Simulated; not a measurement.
Reaction (hydrogenolysis of the Si–Al bond): `B[NH][AlH][SiH](F)Cl` + H₂ → `F[SiH2]Cl` + `B[NH][AlH2]`

Program: an electronic-structure code. Geometries: PBE0-D4/def2-TZVP. ΔE: electronic, gas phase. CCSD(T)/CBS adds triple-zeta CCSD(T) − MP2 to the extrapolated MP2 energy (def2 sets, frozen cores). This one scheme is used for every species. Functionals use def2-TZVPP. Each species was taken in one conformer, which may not be the lowest.

`B[NH][AlH][SiH](F)Cl`:

Cartesian coordinates in Å:
```
B 1.933 0.217 0.263
N 1.355 -0.026 -0.994
Al -0.411 -0.281 -1.221
Si -1.834 -0.169 0.788
F -1.281 -1.074 1.987
Cl -1.856 1.790 1.430
H 3.113 0.398 0.377
H 1.216 0.240 1.227
H 1.986 -0.036 -1.784
H -0.961 -0.511 -2.689
H -3.260 -0.549 0.616
```

H₂:

Z-matrix (Å, degrees):
```
H
H 1 0.746
```

`F[SiH2]Cl`:

Cartesian coordinates in Å:
```
F 0.466 1.249 0.872
Si -0.111 0.048 0.005
Cl 1.410 -1.227 -0.447
H -0.656 0.602 -1.248
H -1.109 -0.672 0.818
```

`B[NH][AlH2]`:

Z-matrix (Å, degrees):
```
B
N 1 1.403
H 1 1.201 2 118.6
H 1 1.200 2 120.9 3 180.0
Al 2 1.803 1 124.4 3 -0.0
H 2 1.012 1 115.8 3 -180.0
H 5 1.577 2 118.3 1 0.1
H 5 1.583 2 117.1 1 -179.8
```

```tsv
level	ΔE (kJ/mol)	difference from CCSD(T)/CBS
r2SCAN-D4	-18.2	5.5
r2SCAN0-D4	-22.7	1.0
BHLYP-D4	-28.4	-4.7
PBE-QIDH	-26.3	-2.6
PBE0	-21.7	2.0
r2SCAN0	-25.9	-2.2
CCSD/def2-SVP	-41.0	-17.3
HF/def2-QZVPP	-57.8	-34.1
SCS-MP2/def2-QZVPP	-33.2	-9.5
HF/CBS(def2)	-58.0	-34.3
CCSD(T)/CBS	-23.7	0
```

(1) What do rigid-rotor, harmonic-oscillator terms from PBE0-D4/def2-TZVP frequencies (298.15 K, 1 bar) make of the CCSD(T)/CBS value? (An estimate is asked.)

Largest T1 diagnostic among the species: 0.012.

Results:

(1) The program gave: ΔZPE = +10.1 kJ/mol, ΔH = -20.7 kJ/mol, ΔS = 31 J/(mol·K), ΔG = -30.0 kJ/mol. Modes under 50 cm⁻¹ make the entropy rough.

In def2-TZVPP, CCSD(T) changes the Hartree–Fock value by +29.8 kJ/mol (the triples alone add +5.6 kJ/mol) and MP2 by +28.2 kJ/mol. At CCSD(T), def2-SVP lies −13.5 kJ/mol from the extrapolated value and def2-TZVPP −3.3 kJ/mol. From r2SCAN to r2SCAN0 (25 % exact exchange), in def2-TZVPP and without D4, ΔE moves by −5.1 kJ/mol.

CCSD(T)/CBS has its own doubt, a few kJ/mol and more with outer-core shells, so smaller differences from it don't rank the levels.

Wall-clock times of runs on species here (2 to 11 atoms): CCSD(T)/def2-SVP single point (4 runs), 0.1 to 9.5 s each on 2 to 4 threads; PBE0-D4/def2-TZVPP single point (4 runs), 0.05 to 8 s each on 2 to 4 threads; r2SCAN-D4/def2-TZVPP single point (4 runs), 0.2 to 9 s each on 2 to 4 threads; CCSD(T)/def2-QZVPP single point (2 runs), 0.15 to 14 s each on 2 threads, plus one NVIDIA H100 GPU for one of the runs; CCSD(T)/def2-TZVPP single point (4 runs), 0.1 s to 6.5 min each on 2 to 4 threads; PBE0-D4/def2-TZVP vibrational analysis (4 runs), 0.15 s to 4.1 min each on 2 to 4 threads. They ran on various AMD EPYC and Arm Neoverse processors (where recorded). Some hosts and some GPUs were shared with other jobs. The program was a development build.
